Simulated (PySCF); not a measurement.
HBiF$_{2}$ (SMILES [F][BiH][F]), singlet, at a GFN2-xTB geometry (such geometries of metal compounds can be far from the true shape) (core potentials on Bi); M062X/def2-SVP, IEF-PCM(dimethylsulfoxide) run with PySCF.

PySCF was given this input:
```python
from pyscf import gto, scf, dft, solvent

mol = gto.M(
    atom='''
Bi   -0.090254   -0.083697    0.215462
H    -1.215132   -1.008630   -0.769741
F    -0.490202    1.587097   -0.913878
F     1.457564   -0.703154   -0.987638
''',
    basis='def2-svp',
    ecp={'Bi': 'def2-svp'},
    charge=0,
    spin=0,
    verbose=4,
)

mf = dft.RKS(mol)
mf.xc = 'm062x'
mf = mf.PCM()
mf.with_solvent.method = 'IEF-PCM'
mf.with_solvent.eps = 46.826
mf.with_solvent.vdw_scale = 1.1
mf.kernel()
mf.analyze()
```

What the program printed (banner, timings and long lists left out):

```
PySCF version 2.14.0

[INPUT] verbose = 4
[INPUT] num. atoms = 4
[INPUT] num. electrons = 42
[INPUT] charge = 0
[INPUT] spin (= nelec alpha-beta = 2S) = 0
[INPUT] symmetry False subgroup None
[INPUT] Mole.unit = angstrom
[INPUT] Symbol           X                Y                Z      unit          X                Y                Z       unit  Magmom
[...]
nuclear repulsion = 131.262965904028
number of shells = 25
number of NR pGTOs = 116
number of NR cGTOs = 59
basis = def2-svp
ecp = {'Bi': 'def2-svp'}

******** <class 'pyscf.solvent._attach_solvent.PCMRKS'> ********
method = PCMRKS
initial guess = minao
damping factor = 0
level_shift factor = 0
DIIS = <class 'pyscf.scf.diis.CDIIS'>
diis_start_cycle = 1
diis_space = 8
diis_damp = 0
SCF conv_tol = 1e-09
SCF conv_tol_grad = None
SCF max_cycles = 50
direct_scf = True
direct_scf_tol = 1e-13
XC library pyscf.dft.libxc version 7.1.2
    S. Lehtola, C. Steigemann, M. J. T. Oliveira, and M. A. L. Marques,  SoftwareX 7, 1–5 (2018)
XC functionals = m062x
    Y. Zhao and D. G. Truhlar,  Theor. Chem. Acc. 120, 215 (2008)
    Y. Zhao and D. G. Truhlar,  Theor. Chem. Acc. 120, 215 (2008)
radial grids:
    Treutler-Ahlrichs [JCP 102, 346 (1995); DOI:10.1063/1.469408] (M4) radial grids

becke partition: Becke, JCP 88, 2547 (1988); DOI:10.1063/1.454033
pruning grids: <function nwchem_prune>
grids dens level: 3
symmetrized grids: False
atomic radii adjust function: <function treutler_atomic_radii_adjust>
small_rho_cutoff = 0
******** <class 'pyscf.solvent.pcm.PCM'> (In testing) ********

WARN: PCM is an experimental feature. It is still in testing.
Features and APIs may be changed in the future.

lebedev_order = 29 (302 grids per sphere)
eps = 46.826
frozen = False
Set gradient conv threshold to 3.16228e-05
Initial guess from minao.
tot grids = 61776
PCM E_diel = -0.27354926486443
Solvent Energy = -0.27354926486443
init E= -387.847639200976
[...]
PCM E_diel = -0.0356105479138844
Solvent Energy = -0.0356105479138844
cycle= 1 E= -414.10199710152  delta_E= -26.3  |g|= 1.47  |ddm|= 12.8
[...]
PCM E_diel = -0.0337527942875966
Solvent Energy = -0.0337527942875966
cycle= 2 E= -414.489434565108  delta_E= -0.387  |g|= 0.734  |ddm|= 4.12
[...]
PCM E_diel = -0.0345192203050058
Solvent Energy = -0.0345192203050058
cycle= 3 E= -414.582768108599  delta_E= -0.0933  |g|= 0.0516  |ddm|= 1.16
[...]
PCM E_diel = -0.033566869551812
Solvent Energy = -0.033566869551812
cycle= 4 E= -414.583160574575  delta_E= -0.000392  |g|= 0.0466  |ddm|= 0.099
[...]
PCM E_diel = -0.0346996439107634
Solvent Energy = -0.0346996439107634
cycle= 5 E= -414.583548835843  delta_E= -0.000388  |g|= 0.00565  |ddm|= 0.034
[...]
PCM E_diel = -0.0347868120579995
Solvent Energy = -0.0347868120579995
cycle= 6 E= -414.583568945488  delta_E= -2.01e-05  |g|= 0.000895  |ddm|= 0.0222
[...]
PCM E_diel = -0.0348158615463688
Solvent Energy = -0.0348158615463688
cycle= 7 E= -414.583569591889  delta_E= -6.46e-07  |g|= 0.00019  |ddm|= 0.00424
[...]
PCM E_diel = -0.0348208131695757
Solvent Energy = -0.0348208131695757
cycle= 8 E= -414.583569631113  delta_E= -3.92e-08  |g|= 2.46e-05  |ddm|= 0.00125
[...]
PCM E_diel = -0.0348207069885276
Solvent Energy = -0.0348207069885276
cycle= 9 E= -414.583569631808  delta_E= -6.95e-10  |g|= 5.66e-06  |ddm|= 0.000134
[...]
PCM E_diel = -0.0348206374892259
Solvent Energy = -0.0348206374892259
Extra cycle  E= -414.583569631833  delta_E= -2.55e-11  |g|= 2.72e-06  |ddm|= 1.31e-05
converged SCF energy = -414.583569631833
**** SCF Summaries ****
Total Energy =                        -414.583569631833370
Nuclear Repulsion Energy =             131.262965904027823
One-electron Energy =                 -915.086668140389179
Two-electron Energy =                  369.274953242017205
Two-electron Coulomb Energy =          407.651160493186239
DFT Exchange-Correlation Energy =      -38.376207251169063
HOMO-LUMO gap [eV] =                     9.192259968400579
**** MO energy ****
[...]
Dipole moment(X, Y, Z, Debye): -2.28036, -2.13358,  6.00767
```
